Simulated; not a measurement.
Reaction (redistribution): `CSBO[SiH3]` + `CB(C)[SiH3]` → `CSB[SiH3]` + `CB(C)O[SiH3]`

Gas-phase electronic energies from the program, PBE0-D4/def2-TZVP geometries. CCSD(T)/CBS adds triple-zeta CCSD(T) − MP2 to the extrapolated MP2 energy (def2 sets, frozen cores). Each species was taken in one conformer, which may not be the lowest.

| level | ΔE (kJ/mol) |
| --- | --- |
| HF/def2-QZVPP | -32.1 |
| HF/CBS(def2) | -32.1 |

**Question.** What does CCSD(T)/CBS give? (Best estimate.)

**Answer.** The program gave: -37.4 kJ/mol. The listed levels differ from it by 5.3, 5.3 kJ/mol.

Largest T1 diagnostic among the species: 0.015.

In def2-TZVPP, CCSD(T) changes the Hartree–Fock value by −6.1 kJ/mol (the triples alone add −1.1 kJ/mol) and MP2 changes it by −5.3 kJ/mol. Leaving LDA and LC-ωPBE aside and taking each functional with its dispersion term where it has one, the values, not all of them listed here, spread over 2.4 kJ/mol, from B2PLYP to BLYP-D4.

CCSD(T)/CBS has its own doubt, a few kJ/mol and more with outer-core shells, so smaller differences from it don't rank the levels.

Wall times of runs on species here (11 to 14 atoms): BLYP-D4/def2-TZVPP single point (4 runs), 1.6 to 4.3 s each; CCSD(T)/def2-TZVPP single point (4 runs), 86 s to 8.9 min each. They ran on 2 to 4 threads of Arm Neoverse V1 or Arm Neoverse V2 (where recorded). Some hosts were shared with other jobs. The program was a development build.
